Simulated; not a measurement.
The gradient vanishes at this geometry of WH6.

```xyz
7

W      0.0000     0.0000     0.0000
H      1.3680     0.0000     1.0497
H     -0.6840     1.1847     1.0497
H     -0.6840    -1.1847     1.0497
H      1.3680     0.0000    -1.0497
H     -0.6840     1.1847    -1.0497
H     -0.6840    -1.1847    -1.0497
```
Charge 0, spin multiplicity 1.

Question: Is this stationary point a minimum or a saddle point for Hartree-Fock/def2-TZVP with def2 ECPs, restricted? Give the evidence from the Hessian.

Answer: Saddle of order 3, 871i, 296i, 296i cm⁻¹. Harmonic wavenumbers (cm⁻¹): 871i, 296i, 296i, 613, 613, 833 (the lowest ones). The lowest imaginary mode moves all six H atoms equally, opening one triangular face of the prism and closing the other. Stepping along it and relaxing lowers the energy by 18.3 kcal/mol: the bonds are kept, in a shape that is six-coordinate with largest angles of 122° and 122° (that point against this one: H–W 1.66/1.72 against 1.72 Å; sorted bond angles differing by up to 24°), and the point group is then C3v (minimum). Spin–orbit coupling is left out, which matters for heavy atoms.
